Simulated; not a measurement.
Reactions of `C[CH2][In]([F])[SH]`.

Program: an electronic-structure code. Geometries: PBE0-D4/def2-TZVP. ΔE: electronic, gas phase. CBS: MP2 limit from def2 TZ/QZ plus the TZ coupled-cluster correction, frozen cores. def2 core potentials past Kr. For Ge, In outer-core shells are correlated without core-valence functions, which leaves a few kJ/mol of doubt a bond. Scalar relativity is left out up to krypton. One conformer a species, not always the lowest.

(1) Order these by ΔE at CCSD(T)/CBS, lowest first. (Estimate.)
A. `C[CH2][In]([F])[SH]` + `N[SiH2][GeH2][NH2]` → `C[CH2][In]([NH2])[SH]` + `[NH2][GeH2][SiH2]F`
B. `C[CH2][In]([F])[SH]` + `Sc1ccccc1` → `CCSc1ccccc1` + `[F][InH][SH]`
C. `C[CH2][In]([F])[SH]` + `CC[SiH](Cl)OC` → `C[CH2][In]([F])[CH2]C` + `CO[SiH](S)Cl`
D. `C[CH2][In]([F])[SH]` + `N[Si](O)(O)F` → `C[CH2][In]([OH])[SH]` + `N[Si](O)(F)F`

Largest T1 diagnostic: 0.016, for `[F][InH][SH]`.

Answers

(1) A (-22.3 kJ/mol), D (-5.1 kJ/mol), B (+20.5 kJ/mol), C (+58.4 kJ/mol).

Wall times of runs on species here: PBE0-D4/def2-TZVP vibrational analysis (7 runs), 53 s to 6.2 min each. They ran on 2 to 4 threads of AMD EPYC 7R13 or Intel Xeon 6975P-C (where recorded), plus one NVIDIA H100 GPU for 3 of the runs. Some shared hosts and GPUs; development build.
